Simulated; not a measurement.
F IV, 6 electrons, occupied as [He] 2s2 2p2. Method: non-relativistic Kohn-Sham, PBEsol, spin-polarised, spherical densities, point nucleus; open shells are filled with parallel spins first; computed with a radial shooting solver on a logarithmic mesh with Libxc functionals.

X-ray form factor f0, the Fourier transform of the density (f0(0) = 6):

sin(theta)/lambda (1/angstrom)  f0 (electrons)
0.05                                     5.935
0.1                                      5.745
0.15                                     5.451
0.2                                      5.081
0.25                                     4.664
0.3                                      4.233
0.4                                      3.417
0.5                                      2.755
0.6                                      2.274
0.8                                      1.731
1                                        1.482
1.25                                     1.294
1.5                                      1.129
2                                        0.819

Timing: the calculation behind this took 0.09 s of wall time on one thread (processor not recorded).
